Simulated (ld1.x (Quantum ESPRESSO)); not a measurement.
# B ultrasoft: all-electron and pseudo phase curves

| Item | Value |
| --- | --- |
| Element | B (Z = 5) |
| Generator | ld1.x (Quantum ESPRESSO) 7.5 |
| Type | ultrasoft |
| Functional | BLYP |
| Relativity | non-relativistic |
| Frozen core | [He] |
| Valence charge | 3 |
| Reference configuration | 2s1 2p0 (charge +2) |
| Partial waves | 2s (bound): rcut 1.25, rcutus 1.35 bohr; 2s channel at -1.7 Ry: rcut 1.25, rcutus 1.35 bohr; 2p (bound, empty): rcut 2.95, rcutus 3.40 bohr; 2p channel at 0.45 Ry: rcut 2.95, rcutus 3.40 bohr; 3d channel at 0.1 Ry: rcut 2.30, rcutus 3.00 bohr; 3d channel at 2.75 Ry: rcut 2.30, rcutus 3.00 bohr |
| Local potential | all-electron potential smoothed inside 2.45 bohr (lloc = -1) |
| Core correction | a·sin(br)/r model core inside 1.20 bohr |
| Augmentation charge | PSQ, radius 1.00 bohr |

The phase is arctan(r·u′/u) with u = r·R(r), unwrapped; energies in Ry, scanned from -4 to 5 Ry. A pole is an energy at which the radial function vanishes at the test radius. The pseudo phase is shifted by a multiple of π to meet the all-electron one at the reference energy, and phase errors are pseudo minus all-electron; the curves can meet again beyond the range given. Levels narrower than the energy grid can be missing from the lists of poles.

Task: For each channel, where are the poles, and over which energies does the pseudopotential scatter like the atom?

Result:

```tsv
channel	radius (bohr)	reference energy (Ry)	poles, all-electron	poles, pseudo	unbroken range about the reference energy with phases within 0.05 rad	phase error 1 Ry above the reference energy (rad)
s	3.70	-2.31	-2.27, 0.61, 4.88	-2.27, 0.61, 4.87	the whole range	+0.000
p	3.70	-1.88	-1.83, 0.62, 4.40	-1.83, 0.62, 4.93	below 2.1	-0.009
d	3.70	0.10	0.07, 3.08	0.07, 3.09, 3.99	-0.5 to 1.2	+0.030
```

Phases in the d channel:

```json
{"E (Ry)": "-4.00", "all-electron": "1.419", "pseudo": "1.420"}
{"E (Ry)": "-3.76", "all-electron": "1.413", "pseudo": "1.414"}
{"E (Ry)": "-3.52", "all-electron": "1.406", "pseudo": "1.407"}
{"E (Ry)": "-3.28", "all-electron": "1.398", "pseudo": "1.400"}
{"E (Ry)": "-3.04", "all-electron": "1.389", "pseudo": "1.391"}
{"E (Ry)": "-2.80", "all-electron": "1.378", "pseudo": "1.380"}
{"E (Ry)": "-2.56", "all-electron": "1.365", "pseudo": "1.367"}
{"E (Ry)": "-2.32", "all-electron": "1.349", "pseudo": "1.352"}
{"E (Ry)": "-2.08", "all-electron": "1.328", "pseudo": "1.332"}
{"E (Ry)": "-1.84", "all-electron": "1.301", "pseudo": "1.305"}
{"E (Ry)": "-1.60", "all-electron": "1.261", "pseudo": "1.268"}
{"E (Ry)": "-1.36", "all-electron": "1.199", "pseudo": "1.209"}
{"E (Ry)": "-1.12", "all-electron": "1.084", "pseudo": "1.101"}
{"E (Ry)": "-0.88", "all-electron": "0.796", "pseudo": "0.835"}
{"E (Ry)": "-0.64", "all-electron": "-0.215", "pseudo": "-0.128"}
{"E (Ry)": "-0.40", "all-electron": "-1.171", "pseudo": "-1.156"}
{"E (Ry)": "-0.16", "all-electron": "-1.450", "pseudo": "-1.448"}
{"E (Ry)": "0.08", "all-electron": "-1.575", "pseudo": "-1.575"}
{"E (Ry)": "0.32", "all-electron": "-1.661", "pseudo": "-1.660"}
{"E (Ry)": "0.56", "all-electron": "-1.742", "pseudo": "-1.740"}
{"E (Ry)": "0.80", "all-electron": "-1.849", "pseudo": "-1.842"}
{"E (Ry)": "1.04", "all-electron": "-2.049", "pseudo": "-2.027"}
{"E (Ry)": "1.28", "all-electron": "-2.636", "pseudo": "-2.554"}
{"E (Ry)": "1.52", "all-electron": "-3.844", "pseudo": "-3.775"}
{"E (Ry)": "1.76", "all-electron": "-4.324", "pseudo": "-4.308"}
{"E (Ry)": "2.00", "all-electron": "-4.491", "pseudo": "-4.487"}
{"E (Ry)": "2.24", "all-electron": "-4.576", "pseudo": "-4.575"}
{"E (Ry)": "2.48", "all-electron": "-4.629", "pseudo": "-4.629"}
{"E (Ry)": "2.72", "all-electron": "-4.668", "pseudo": "-4.668"}
{"E (Ry)": "2.96", "all-electron": "-4.698", "pseudo": "-4.698"}
{"E (Ry)": "3.20", "all-electron": "-4.725", "pseudo": "-4.725"}
{"E (Ry)": "3.44", "all-electron": "-4.750", "pseudo": "-4.752"}
{"E (Ry)": "3.68", "all-electron": "-4.777", "pseudo": "-4.791"}
{"E (Ry)": "3.92", "all-electron": "-4.806", "pseudo": "-7.719"}
{"E (Ry)": "4.16", "all-electron": "-4.843", "pseudo": "-7.913"}
{"E (Ry)": "4.40", "all-electron": "-4.895", "pseudo": "-7.949"}
{"E (Ry)": "4.64", "all-electron": "-4.981", "pseudo": "-7.980"}
{"E (Ry)": "4.88", "all-electron": "-5.164", "pseudo": "-8.015"}
```

Run time: the run behind this took 5 s of wall time on one thread (processor not recorded).
